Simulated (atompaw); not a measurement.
## Scattering properties, PAW (atompaw) potential for arsenic

```json
{"Element": "As", "Generator": "atompaw 4.2.0.5", "Type": "PAW", "Functional": "PBE", "Relativity": "scalar-relativistic", "Frozen core": "[Ar] 3d10", "Valence charge": "5", "Reference configuration": "4s1 4p4", "Partial waves": "4s (bound): rc 2.15 bohr; 4s channel at 0.15 Ry: rc 2.15 bohr; 4p (bound): rc 2.15 bohr; 4p channel at 1.9 Ry: rc 2.15 bohr", "Local potential": "troulliermartins scheme with l = 2 at 0 Ry, radius 2.10 bohr", "Core correction": "smooth core density matched at 1.30 bohr", "Augmentation charge": "sinc compensation charge, radius 2.10 bohr; PAW radius 2.15 bohr; waves and projectors: custom rrkj vanderbiltortho"}
```

The phase is arctan(r·u′/u) with u = r·R(r), unwrapped; energies in Ry, scanned from -3 to 5 Ry. A pole is an energy at which the radial function vanishes at the test radius. The pseudo phase is shifted by a multiple of π to meet the all-electron one at the reference energy, and phase errors are pseudo minus all-electron; the curves can meet again beyond the range given. Levels narrower than the energy grid can be missing from the lists of poles.

| channel | radius (bohr) | reference energy (Ry) | poles, all-electron | poles, pseudo | unbroken range about the reference energy with phases within 0.05 rad | phase error 1 Ry above the reference energy (rad) |
| --- | --- | --- | --- | --- | --- | --- |
| s | 2.16 | -1.13 | 0.60 | 0.60 | the whole range | +0.000 |
| p | 2.16 | -0.43 | 2.04 | 2.04 | the whole range | +0.000 |

Phases in the p channel:

| E (Ry) | all-electron | pseudo |
| --- | --- | --- |
| -3.00 | 1.233 | 1.233 |
| -2.76 | 1.211 | 1.211 |
| -2.52 | 1.183 | 1.183 |
| -2.28 | 1.149 | 1.149 |
| -2.04 | 1.105 | 1.105 |
| -1.80 | 1.048 | 1.048 |
| -1.56 | 0.971 | 0.971 |
| -1.32 | 0.859 | 0.859 |
| -1.08 | 0.691 | 0.691 |
| -0.84 | 0.427 | 0.427 |
| -0.60 | 0.035 | 0.035 |
| -0.36 | -0.422 | -0.422 |
| -0.12 | -0.793 | -0.793 |
| 0.12 | -1.038 | -1.038 |
| 0.36 | -1.196 | -1.196 |
| 0.60 | -1.302 | -1.302 |
| 0.84 | -1.377 | -1.377 |
| 1.08 | -1.434 | -1.434 |
| 1.32 | -1.478 | -1.478 |
| 1.56 | -1.514 | -1.514 |
| 1.80 | -1.544 | -1.544 |
| 2.04 | -1.571 | -1.571 |
| 2.28 | -1.594 | -1.594 |
| 2.52 | -1.616 | -1.616 |
| 2.76 | -1.636 | -1.636 |
| 3.00 | -1.655 | -1.655 |
| 3.24 | -1.675 | -1.675 |
| 3.48 | -1.694 | -1.694 |
| 3.72 | -1.714 | -1.714 |
| 3.96 | -1.735 | -1.735 |
| 4.20 | -1.758 | -1.758 |
| 4.44 | -1.783 | -1.783 |
| 4.68 | -1.811 | -1.811 |
| 4.92 | -1.844 | -1.844 |

Timing: the atompaw run behind this took 12 s of wall time on one thread (processor not recorded).
